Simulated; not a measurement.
CH8B2Si (`BB[SiH2]C`), charge 0, multiplicity 1.

(1) Give a relaxed structure at PBE0-D4/def2-TZVP. (Best estimate.)

## Answers

(1) The calculation gave: 
Z-matrix (Å, degrees):
```
Si
B 1 2.029
C 1 1.879 2 111.8
H 1 1.495 2 105.0 3 -119.8
H 1 1.491 2 113.2 3 124.1
B 2 1.605 1 115.0 3 -130.7
H 2 1.197 1 115.2 3 49.4
H 3 1.092 1 110.6 2 -57.1
H 3 1.092 1 110.9 2 62.9
H 3 1.092 1 110.5 2 -177.4
H 6 1.201 2 122.8 1 -84.9
H 6 1.202 2 120.8 1 88.0
```
This is one stationary point; other conformers may exist.

Wall-clock time of a run on this molecule: PBE0-D4/def2-TZVP vibrational analysis, 3.5 min. It ran on 2 threads of Arm Neoverse V1. Shared host; development build.
